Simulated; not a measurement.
Reactions of CH₄Cl₂OSn, SMILES `C[O][SnH]([Cl])[Cl]`.

Gas-phase electronic energies from the program, PBE0-D4/def2-TZVP geometries. CBS: MP2 limit from def2 TZ/QZ plus the TZ coupled-cluster correction, frozen cores. This one scheme is used for every species. def2 core potentials past Kr. For Ge, Sn outer-core shells are correlated without core-valence functions, which leaves a few kJ/mol of doubt a bond. Scalar relativity is left out up to krypton. One conformer a species, not always the lowest.

Q: Order these by ΔE at CCSD(T)/CBS, lowest first. (Best estimate.)
A. `C[O][SnH]([Cl])[Cl]` + `CCB(C)O` → `CCB(O)CC` + `[OH][SnH]([Cl])[Cl]`
B. `C[O][SnH]([Cl])[Cl]` + H₂S → `C[O][SnH]([SH])[Cl]` + HCl
C. `C[O][SnH]([Cl])[Cl]` + `C[CH2][Ge][NH2]` → `C[CH](C)[Ge][NH2]` + `[OH][SnH]([Cl])[Cl]`

A: C (-0.55 eV), A (-0.40 eV), B (+0.27 eV).

Largest T1 diagnostic: 0.013, for `C[CH2][Ge][NH2]`.

Wall times of runs on species here: PBE0-D4/def2-TZVP vibrational analysis (7 runs), 1.5 s to 3.2 min each. They ran on 2 to 8 threads of various Arm Neoverse and Intel Xeon processors (where recorded). Some shared hosts; development build.
